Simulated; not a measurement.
Results of a calculation; reference values are marked as such.
All-electron atom: Sn I in [Kr] 4d10 5s2 6p2 (not the ground configuration).

Level of theory: non-relativistic Kohn-Sham, BLYP, spin-polarised, spherical densities, point nucleus; open shells are filled with parallel spins first (spin-orbit coupling, left out, can overturn this in heavy ions); relativity is left out, which matters for an element this heavy (a radial shooting solver on a logarithmic mesh with Libxc functionals).

Energy parts (eV):
part                       energy
total                 -163948.878
kinetic                163892.126
electron-nucleus      -389382.361
Hartree                 65921.732
exchange-correlation    -4380.375

Orbitals (lengths in bohr, moments of r in powers of bohr):
1s up: occ. 1; eigenvalue (eV) -27984.27; <r> 0.03042
1s down: occ. 1; eigenvalue (eV) -27984.26; <r> 0.03042
2s up: occ. 1; eigenvalue (eV) -4136.221; <r> 0.1314
2s down: occ. 1; eigenvalue (eV) -4136.218; <r> 0.1314
2p up: occ. 3; eigenvalue (eV) -3870.214; <r> 0.1121
2p down: occ. 3; eigenvalue (eV) -3870.209; <r> 0.1121
3s up: occ. 1; eigenvalue (eV) -802.2971; <r> 0.3527
3s down: occ. 1; eigenvalue (eV) -802.2911; <r> 0.3527
3p up: occ. 3; eigenvalue (eV) -692.5986; <r> 0.3437
3p down: occ. 3; eigenvalue (eV) -692.5919; <r> 0.3437
3d up: occ. 5; eigenvalue (eV) -489.0335; <r> 0.3147
3d down: occ. 5; eigenvalue (eV) -489.0272; <r> 0.3147
4s up: occ. 1; eigenvalue (eV) -132.6053; <r> 0.8487
4s down: occ. 1; eigenvalue (eV) -132.5904; <r> 0.8486
4p up: occ. 3; eigenvalue (eV) -96.1298; <r> 0.8986
4p down: occ. 3; eigenvalue (eV) -96.1133; <r> 0.8985
4d up: occ. 5; eigenvalue (eV) -35.8504; <r> 1.084
4d down: occ. 5; eigenvalue (eV) -35.8205; <r> 1.084
5s up: occ. 1; eigenvalue (eV) -16.8881; <r> 2.303
5s down: occ. 1; eigenvalue (eV) -16.8653; <r> 2.324
6p up: occ. 2; eigenvalue (eV) -1.8208; <r> 7.413

The highest occupied level is 6p up at -1.821 eV. Virial ratio -V/T = 2.00035.

Timing: the calculation behind this took 0.21 s on one thread (processor not recorded).
